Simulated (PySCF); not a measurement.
This PySCF input asks for the NMR shieldings of SMILES [H]/N=C/C(C#N)=C/[O][GeH3], C$_{4}$H$_{6}$GeN$_{2}$O; the geometry comes from GFN2-xTB.

```python
import basis_set_exchange as bse
import numpy as np
from pyscf import gto, dft
from pyscf.prop import nmr

atoms = """
N     0.349260    0.366874    2.350672
C    -0.212199    0.215427    1.358395
C    -0.807844    0.015635    0.102946
C    -2.257254    0.014926   -0.015107
N    -2.814427   -0.158422   -1.133972
C     0.001714   -0.176893   -0.970643
O     1.310449   -0.194463   -1.007083
Ge    2.641934    0.028804    0.209995
H    -2.785831    0.175504    0.934856
H    -3.830208   -0.143877   -1.115297
H    -0.474870   -0.339412   -1.935288
H     2.582095   -1.090800    1.194995
H     2.543497    1.402908    0.783986
H     3.753006   -0.116684   -0.780620
"""
names = dict.fromkeys(["N", "C", "O", "Ge", "H"], "pcSseg-1")
basis = {el: gto.basis.parse(bse.get_basis(n, elements=[el], fmt="nwchem")) for el, n in names.items()}
mol = gto.M(atom=atoms, basis=basis, charge=0, verbose=0)
mf = dft.RKS(mol, xc="PBE0")
mf.grids.level = 2
mf.grids.alignment = dft.numint.BLKSIZE   # the property module wants whole blocks of grid points
mf.conv_tol = 1e-9
mf.kernel()

calc = nmr.RKS(mf)   # GIAO
C = mf.mo_coeff
Co = C[:, mf.mo_occ > 0]
resp = mf.gen_response(singlet=True, hermi=2)
def vind(x):   # induced exchange potential for any number of trial vectors
    d = np.einsum("pi,xij,qj->xpq", C, 2 * x.reshape(-1, C.shape[1], Co.shape[1]), Co, optimize=True)
    return np.einsum("xpq,pi,qj->xij", resp(d - d.transpose(0, 2, 1)), C, Co, optimize=True).ravel()
mo1, _ = nmr.rhf.solve_mo1(calc, with_cphf=vind)
sigma = calc.kernel(mo1)
for i, s in enumerate(sigma):   # ppm
    print("%2d %-2s %9.2f" % (i, mol.atom_pure_symbol(i), np.trace(s) / 3))
```

**Question.** Give the expected output.

**Answer.** 
```
 0 N     -61.48
 1 C      59.62
 2 C      94.57
 3 C      21.77
 4 N     -57.48
 5 C       7.98
 6 O     183.08
 7 Ge   1390.69
 8 H      23.49
 9 H      21.60
10 H      22.77
11 H      25.59
12 H      25.56
13 H      26.62
```

These numbers come from an equivalent density-fitted implementation of the same equations, which agrees with the script to about 0.01 ppm for H and up to a few tenths of a ppm for heavy atoms, so last digits may differ.

Relativistic effects, spin–orbit coupling among them, are left out; they matter for Ge and for the light atoms bonded to it.

Size and cost of the density-fitted run: 190 basis functions, 75 s wall time on 1 thread of an Arm Neoverse N1, shared host; peak memory 0.98 GiB.
